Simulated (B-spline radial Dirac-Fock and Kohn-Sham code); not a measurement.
# Core and valence levels of Am⁹⁰⁺

System: Am⁹⁰⁺, configuration [He] 2s2 2p1; nuclear rms radius 5.9048 fm (A = 243).

Input of the calculation (task.json; shells as n, l, electrons):

```json
{"items": [{
  "Z": 95,
  "q": 90,
  "cfg": [[1, 0, 2], [2, 0, 2], [2, 1, 1]],
  "A": 243,
  "rrms": 5.9048,
  "do": ["binding"]
}]}
```

Run with: `python xray_run.py task.json out`

Method: Dirac-Fock (average of configuration) total-energy differences with a finite nucleus, the Breit interaction including its frequency dependence, and self-energy and vacuum-polarisation corrections. Computed with a B-spline atomic structure program. No correlation. Energies are counted from the vacuum level.

All terms are in eV, carry their sign (relaxation lowers the binding energy) and add up to the binding energy; ⟨r⟩ is the mean radius of the orbital in the initial state.

| subshell | −ε (Koopmans) | relaxation | Breit | self-energy | vacuum polarisation | binding energy | ⟨r⟩ (bohr) |
| --- | --- | --- | --- | --- | --- | --- | --- |
| 1s | 138419.8 | -11.13 | -423.84 | -394.44 | 103.05 | 137693.4 | 0.013 |
| 2s | 34717.5 | -0.93 | -50.75 | -70.99 | 17.86 | 34612.7 | 0.052 |
| 2p | 31143.5 | -0.89 | -45.63 | -8.78 | 0.76 | 31088.9 | 0.052 |

For the deepest level, K (1s), the Breit terms make up -0.308 % of the binding energy, QED -0.212 % and orbital relaxation -0.008 %.

Going to the tabulated ground configuration of the next ion removes an electron from L2,3 (2p), computed at 31088.9 eV. NIST lists 34300 ± 300 eV as the ionisation energy of this species (theoretical), +3211.06 eV from the computed value. Where a p, d or f shell is open in either ion the computed value averages over both j values and all terms, while the table refers to the lowest levels; that difference holds spin-orbit splitting (largest in heavy or highly charged ions), term energies where several electrons share open shells, and correlation, and it can reach 10 % or more.
